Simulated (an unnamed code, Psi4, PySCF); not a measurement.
Noncovalent pair: NH3 (SMILES N) (first 4 atoms) with CHF3 (SMILES FC(F)F); geometry from B3LYP-D3(BJ)/def2-TZVP, rigid monomers moved along the line of their centres of mass till N1···H9 is 2.04 Å.
(charge 0, multiplicity 1):
```xyz
9

N     -0.07332    -0.09998     0.02945
H      0.71955    -0.60630    -0.34933
H     -0.91135    -0.58100    -0.27843
H     -0.07790     0.81735    -0.40295
F      1.27627     0.46567     3.56513
C      0.05319     0.08834     3.14922
F     -0.83650     0.98515     3.61343
F     -0.22646    -1.10151     3.71258
H      0.01246     0.02461     2.05978
```

Monomers are frozen at their geometry in the pair; levels with a basis set take the counterpoise correction.

Frozen-core correlation. Rows in 6-31G* carry no dispersion term and start afresh at each structure (6-31G* with six Cartesian d functions).

Programs: unnamed code (Gaussian basis) for Hartree–Fock, density functionals and correlated methods; Psi4 for SAPT; PySCF for 6-31G* rows, the dispersion terms. Each number belongs to the level named beside it.

### Question
One of these levels gives -3.05 kcal/mol for the interaction energy. Which one is it?
(A) HF/aug-cc-pVTZ
(B) HF/6-31G*
(C) SAPT0/jun-cc-pV(D+d)Z
(D) B3LYP-D3(BJ)/def2-TZVPPD

### Answer
B, HF/6-31G*. The others give -1.91 (HF/aug-cc-pVTZ), -3.89 (B3LYP-D3(BJ)/def2-TZVPPD), -4.56 (SAPT0/jun-cc-pV(D+d)Z)

The unnamed code is a quantum-chemistry and plane-wave program.
